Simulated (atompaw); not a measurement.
# vanadium PAW (atompaw): all-electron and pseudo phase curves

```
Element                 : V (Z = 23)
Generator               : atompaw 4.2.0.5
Type                    : PAW
Functional              : PBE
Relativity              : scalar-relativistic
Frozen core             : [Ne]
Valence charge          : 13
Reference configuration : 3s2 3p6 3d3 4s2 4p0
Partial waves           : 3s (bound); 4s (bound); 3p (bound); 4p (bound, empty); 3d (bound); 3d channel at 1.2 Ry
Local potential         : bessel scheme, radius 1.50 bohr
Core correction         : smooth core density matched at 1.15 bohr
Augmentation charge     : sinc compensation charge, radius 1.80 bohr; PAW radius 1.95 bohr; waves and projectors: bloechl
```

The phase is arctan(r·u′/u) with u = r·R(r), unwrapped; energies in Ry, scanned from -7 to 5 Ry. A pole is an energy at which the radial function vanishes at the test radius. The pseudo phase is shifted by a multiple of π to meet the all-electron one at the reference energy, and phase errors are pseudo minus all-electron; the curves can meet again beyond the range given. Levels narrower than the energy grid can be missing from the lists of poles.

```json
{"channel": "s", "radius (bohr)": "1.97", "reference energy (Ry)": "-0.35", "poles, all-electron": "-4.96", "poles, pseudo": "-4.96", "unbroken range about the reference energy with phases within 0.05 rad": "the whole range", "phase error 1 Ry above the reference energy (rad)": "-0.001"}
{"channel": "p", "radius (bohr)": "1.97", "reference energy (Ry)": "-0.11", "poles, all-electron": "-2.91", "poles, pseudo": "-2.91", "unbroken range about the reference energy with phases within 0.05 rad": "the whole range", "phase error 1 Ry above the reference energy (rad)": "+0.000"}
{"channel": "d", "radius (bohr)": "1.97", "reference energy (Ry)": "-0.38", "poles, all-electron": "0.32", "poles, pseudo": "0.32", "unbroken range about the reference energy with phases within 0.05 rad": "below 3.9", "phase error 1 Ry above the reference energy (rad)": "+0.000"}
```

Phases in the p channel:

```json
{"E (Ry)": "-7.00", "all-electron": "1.352", "pseudo": "1.352"}
{"E (Ry)": "-6.52", "all-electron": "1.340", "pseudo": "1.340"}
{"E (Ry)": "-6.04", "all-electron": "1.325", "pseudo": "1.325"}
{"E (Ry)": "-5.56", "all-electron": "1.305", "pseudo": "1.305"}
{"E (Ry)": "-5.08", "all-electron": "1.277", "pseudo": "1.277"}
{"E (Ry)": "-4.60", "all-electron": "1.230", "pseudo": "1.231"}
{"E (Ry)": "-4.12", "all-electron": "1.130", "pseudo": "1.130"}
{"E (Ry)": "-3.64", "all-electron": "0.644", "pseudo": "0.644"}
{"E (Ry)": "-3.16", "all-electron": "-1.378", "pseudo": "-1.378"}
{"E (Ry)": "-2.68", "all-electron": "-1.653", "pseudo": "-1.653"}
{"E (Ry)": "-2.20", "all-electron": "-1.740", "pseudo": "-1.740"}
{"E (Ry)": "-1.72", "all-electron": "-1.794", "pseudo": "-1.794"}
{"E (Ry)": "-1.24", "all-electron": "-1.841", "pseudo": "-1.841"}
{"E (Ry)": "-0.76", "all-electron": "-1.890", "pseudo": "-1.889"}
{"E (Ry)": "-0.28", "all-electron": "-1.947", "pseudo": "-1.947"}
{"E (Ry)": "0.20", "all-electron": "-2.023", "pseudo": "-2.023"}
{"E (Ry)": "0.68", "all-electron": "-2.133", "pseudo": "-2.133"}
{"E (Ry)": "1.16", "all-electron": "-2.307", "pseudo": "-2.306"}
{"E (Ry)": "1.64", "all-electron": "-2.609", "pseudo": "-2.607"}
{"E (Ry)": "2.12", "all-electron": "-3.112", "pseudo": "-3.106"}
{"E (Ry)": "2.60", "all-electron": "-3.676", "pseudo": "-3.669"}
{"E (Ry)": "3.08", "all-electron": "-4.057", "pseudo": "-4.050"}
{"E (Ry)": "3.56", "all-electron": "-4.273", "pseudo": "-4.268"}
{"E (Ry)": "4.04", "all-electron": "-4.402", "pseudo": "-4.397"}
{"E (Ry)": "4.52", "all-electron": "-4.487", "pseudo": "-4.482"}
{"E (Ry)": "5.00", "all-electron": "-4.547", "pseudo": "-4.542"}
```

Timing: the atompaw run behind this took 3.1 s (wall time) on one thread (processor not recorded).
